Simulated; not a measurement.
The numbers below are computed, except where a source is named.
Cf4+, 94 electrons, occupied as [Rn] 5f8.

Code: a radial shooting solver on a logarithmic mesh with Libxc functionals. Model: Dirac Kohn-Sham, exchange-only PBE, spin-unpolarised, spherical densities, finite nucleus; open shells fill j = l - 1/2 first; Fermi nuclear charge, rms radius 5.84 fm (estimated from 0.836 A^(1/3) + 0.57 fm).

Energy parts (eV):
part                   energy
total              -899786.71
kinetic            1142315.55
electron-nucleus  -2355918.07
Hartree             328279.61
exchange            -14463.80

Orbitals (lengths in bohr, moments of r in powers of bohr):
orbital  occ.  eigenvalue (eV)   <1/r>       <r^4>
1s1/2       2        -135153.3   137.7   1.392e-07
2s1/2       2        -25904.30   35.37  0.00001824
2p1/2       2        -25071.19   35.41  0.00001018
2p3/2       4        -19805.34   24.53  0.00002157
3s1/2       2        -6702.306   12.77   0.0006475
3p1/2       2        -6313.752   12.70   0.0005409
3p3/2       4        -5080.477   9.808   0.0009324
3d3/2       4        -4465.302   9.713   0.0005801
3d5/2       6        -4224.677   9.171   0.0006749
4s1/2       2        -1801.390   5.481     0.01273
4p1/2       2        -1621.207   5.377     0.01272
4p3/2       4        -1289.494   4.387     0.02065
4d3/2       4        -1003.533   4.213     0.02086
4d5/2       6        -943.9907   4.022     0.02374
4f5/2       6        -567.2684   3.778     0.02273
4f7/2       8        -550.9479   3.707     0.02417
5s1/2       2        -444.7839   2.479      0.2115
5p1/2       2        -371.1549   2.369      0.2456
5p3/2       4        -286.6385   1.994      0.4026
5d3/2       4        -178.3593   1.777      0.6263
5d5/2       6        -165.7190   1.702      0.7229
5f5/2       6         -47.8607   1.224       3.608
5f7/2       2         -46.0244   1.193       4.015
6s1/2       2         -97.7720   1.057       4.674
6p1/2       2         -75.1425  0.9498       7.038
6p3/2       4         -60.4263  0.7965       12.62

The highest occupied level is 5f7/2 at -46.024 eV. For comparison, the ionisation energy in NIST's Atomic Spectra Database is 52 eV (theoretical). In exact Kohn-Sham theory the highest level is minus the ionisation energy, but local and semilocal functionals leave it too shallow, through self-interaction and a potential that decays too fast; potentials with the right tail come closer.

Beside tabulated values, note that spin-unpolarised runs miss the spin-polarisation part of the exchange energy of open shells.

The run behind this took 0.21 s on one thread (processor not recorded).
